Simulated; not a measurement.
A set of 12 reactions (hydrogenolysis), with CCSD(T)/CBS values in kJ/mol:

```json
{"reaction": "`N[SiH2][Si](N)(O)O` + H₂ → `N[SiH2][SiH](N)O` + H₂O", "ΔE": "98.8"}
{"reaction": "`CCCC(=O)O` + H₂ → `CCC` + `O=CO`", "ΔE": "-29.6"}
{"reaction": "`F[CH2][GeH3]` + H₂ → `[CH3][GeH3]` + H–F", "ΔE": "-138.1"}
{"reaction": "`[CH3][AlH][CH2][GaH2]` + H₂ → `[AlH2][CH2][GaH2]` + CH₄", "ΔE": "-22.5"}
{"reaction": "`C[SiH](F)N[SiH](Cl)Cl` + H₂ → `C[SiH2]F` + `N[SiH](Cl)Cl`", "ΔE": "62.4"}
{"reaction": "`C[N](C)[Ga]([F])[SH]` + H₂ → `[F][GaH][SH]` + `CNC`", "ΔE": "23.7"}
{"reaction": "`OC[CH2][GeH3]` + H₂ → `C[CH2][GeH3]` + H₂O", "ΔE": "-105.1"}
{"reaction": "`CCCCCCCCCC#N` + H₂ → `CCC#N` + `CCCCCCC`", "ΔE": "-74.6"}
{"reaction": "`CCCC(=O)N(C)C` + H₂ → `CCC(=O)N(C)C` + CH₄", "ΔE": "-64.1"}
{"reaction": "`C[S][Zn][Br]` + H₂ → `[ZnH][Br]` + CH₃SH", "ΔE": "63.3"}
{"reaction": "`Cc1ccc[se]1` + H₂ → `c1cc[se]c1` + CH₄", "ΔE": "-57.3"}
{"reaction": "`[F][Al]([SH])[O][SiH3]` + H₂ → `[F][AlH][SH]` + `O[SiH3]`", "ΔE": "139.6"}
```

Computed with an electronic-structure code on PBE0-D4/def2-TZVP structures; ΔE is electronic, products minus reactants. CCSD(T)/CBS adds triple-zeta CCSD(T) − MP2 to the extrapolated MP2 energy (def2 sets, frozen cores). This one scheme is used for every species. DFT in def2-TZVPP. For Br, Ga, Ge, Se outer-core shells are correlated without core-valence functions, which leaves a few kJ/mol of doubt a bond. Scalar relativity is left out up to krypton. Each species was taken in one conformer, which may not be the lowest.

(1) Give the mean, mean absolute and largest difference (level minus CCSD(T)/CBS, kJ/mol) for: PBE-D4, r2SCAN-D4, PBE0-D4, ωB97M-V, PBE, HF/def2-TZVPP, MP2/def2-TZVPP, SCS-MP2/def2-TZVPP, CCSD/def2-TZVPP, HF/def2-QZVPP, MP2/def2-QZVPP, SCS-MP2/def2-QZVPP, MP2/CBS(def2), CCSD/CBS(def2). (An estimate is asked.)

The largest T1 diagnostic in the set is 0.016, for `O=CO` (customary mark 0.02).

CCSD(T)/CBS is a level of theory with its own doubt, and the functionals carry their triple-zeta basis error, so these figures describe this set and don't rank the functionals.

## Answers

(1) The program gave:
```tsv
level	mean	mean absolute	largest
PBE-D4	-1.0	5.9	16.0
r2SCAN-D4	1.2	4.2	13.9
PBE0-D4	-3.4	5.0	-12.2
ωB97M-V	-1.5	4.5	-12.9
PBE	-7.7	11.1	-19.6
HF/def2-TZVPP	-18.9	19.6	-47.8
MP2/def2-TZVPP	2.8	4.3	9.1
SCS-MP2/def2-TZVPP	-1.2	3.1	-10.0
CCSD/def2-TZVPP	-5.3	5.3	-17.1
HF/def2-QZVPP	-18.6	19.3	-48.0
MP2/def2-QZVPP	3.7	5.0	9.2
SCS-MP2/def2-QZVPP	-0.5	2.0	3.9
MP2/CBS(def2)	4.2	5.8	9.9
CCSD/CBS(def2)	-4.0	4.0	-8.0
```

Wall-clock times of runs on species here (2 to 30 atoms): PBE0-D4/def2-TZVPP single point (34 runs), 0.05 to 19 s each on 2 to 4 threads, plus one NVIDIA H100 GPU for 9 of the runs; B97M-V/def2-TZVPP single point (27 runs), 0.15 to 12 s each on 2 to 4 threads, plus one NVIDIA H100 GPU for 3 of the runs; CCSD(T)/def2-QZVPP single point (9 runs), 0.15 s to 8 min each on 2 to 4 threads, plus one NVIDIA H100 GPU for 2 of the runs; PBE0-D4/def2-TZVP vibrational analysis (24 runs), 0.15 s to 2.4 min each on 2 to 4 threads, plus one NVIDIA H100 GPU for 2 of the runs. They ran on various AMD EPYC, Arm Neoverse and Intel Xeon processors (where recorded). Some hosts and some GPUs were shared, so the times are rough. The program was a development build.
